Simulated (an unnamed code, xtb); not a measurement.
Isomers of C3H10Ge in order of energy

4 gas-phase structures of C3H10Ge, found in a search over its isomers (lower ones may exist). Each was relaxed with GFN2-xTB; where two conformers were screened, the lower at r2SCAN-D4/def2-SVP is listed:

A. `[CH3][GeH]([CH3])[CH3]`, a singlet
B. `C[CH](C)[GeH3]`, a singlet
C. `C[CH2][GeH2][CH3]`, a singlet
D. `CC[CH2][GeH3]`, a singlet

Question: Estimate their order in r2SCAN-D4/def2-SVP energy at these geometries, lowest first.

Answer: Calculated order at r2SCAN-D4/def2-SVP: A (0.0), C (35.1), D (58.7), B (61.9) kJ/mol. Less than 1 kcal/mol parts D and B, so the order within that pair means little.

Energies above the lowest of each column, in kJ/mol; the last columns are at B3LYP-D3(BJ)/def2-SVP geometries (a dash: not run or not comparable):

```tsv
structure	GFN2-xTB	HF/STO-3G	r2SCAN-D4/def2-SVP	B3LYP-D3(BJ)/def2-SVP	CCSD(T)/def2-SVP + ΔMP2/def2-TZVPP
A	21.5	0.0	0.0	0.0	0.0
C	16.9	39.4	35.1	30.9	42.3
D	0.0	62.2	58.7	51.1	–
B	4.2	73.6	61.9	53.8	–
```

CCSD(T)/def2-SVP + ΔMP2/def2-TZVPP puts A lowest of those it was run on; GFN2-xTB picks D. Flexible structures stand in one conformer each, not always the lowest. Frequencies (B3LYP-D3(BJ)/def2-SVP) were run for A, C alone. The ΔMP2 step shifts differences by up to 14.6 kJ/mol, which makes them less sure. ΔMP2 is the change of the MP2 energy from the smaller to the larger basis.

Over these structures GFN2-xTB departs from r2SCAN-D4/def2-SVP by 29.9 kJ/mol on average once a common shift is removed. The r2SCAN-D4/def2-SVP energy: about 1 s on a shared host (unnamed code, xtb 6.7.1).

Hardware used for the timed runs behind this: 2 threads of AMD EPYC 9R45 (Zen 5). The machines were shared, and the unnamed code was a development build.
